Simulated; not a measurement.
Values are calculated unless marked as measured or tabulated.
Valence configurations of Pa2+ (all share [Rn]). Code: a radial shooting solver on a logarithmic mesh with Libxc functionals. Model: Dirac Kohn-Sham, PBEsol, spin-unpolarised, spherical densities, finite nucleus; open shells fill j = l - 1/2 first; Fermi nuclear charge, rms radius 5.6995 fm. Energies are relative to 5f2 6d1; eigenvalues in eV.

| valence | E (eV) | e(5f5/2) | e(6d3/2) | e(7p1/2) | e(7s1/2) |
|---|---|---|---|---|---|
| 5f2 6d1 | 0.000 | -15.127 | -14.232 | - | - |
| 5f2 7s1 | -0.082 | -16.746 | - | - | -15.351 |
| 5f1 6d2 | 1.818 | -18.205 | -15.415 | - | - |
| 5f2.5 6d0.5 | -0.236 | -13.720 | -13.656 | - | - |
| 5f1 7s2 | 2.944 | -21.717 | - | - | -16.948 |
| 6d1 7s2 | 7.975 | - | -19.078 | - | -17.583 |
| 6d3 | 5.669 | - | -16.600 | - | - |
| 5f2 7p1 | 3.760 | -17.595 | - | -12.025 | - |
| 5f3 | -0.078 | -12.421 | - | - | - |
| 5f1 6d1 7s1 | 2.239 | -19.942 | -16.616 | - | -16.056 |

NIST lists [Rn] 5f2 6d1 as the ground configuration; this level of theory puts 5f2.5 6d0.5 lower, by 0.236 eV. The energies are those of spherical spin-averaged densities, not of single terms.

Time and hardware: 10 timed runs behind this needed 0.11 to 0.13 s of wall time each (median 0.13 s), on one thread (processor not recorded).
